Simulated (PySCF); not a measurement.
C3H2F2O2, SMILES O1C(OC1=C)(F)F. Geometry: TPSSh-D3(BJ)/def2-SVP. This is a generated structure with no PubChem entry under its InChIKey; it may be hypothetical.

Calculation: TPSSh-D3(BJ)/def2-SVP (PySCF).

Harmonic wavenumbers (cm⁻¹): 122, 328, 359, 464, 525, 594, 675, 683, 734, 783, 900, 910, 1000, 1057, 1271, 1285, 1336, 1405, 1833, 3196, 3308. Rotational constants (GHz): 6.423, 2.118, 2.043; symmetry number 2.

Q: Work out the zero-point energy and the ideal-gas rigid-rotor harmonic-oscillator thermochemistry at 298.15 K and 1 atm.

A: ZPE = ½ Σ hcν = ½ × 22768 cm⁻¹ = 32.55 kcal/mol. H − E(el) = 36.61 kcal/mol. Entropy in cal/(mol K): translation 39.95, rotation 25.47, vibration 8.98, total 74.40. G − E(el) = 14.43 kcal/mol. Cp = 22.07 cal/(mol K). Modes under 150 cm⁻¹ make the vibrational entropy uncertain.
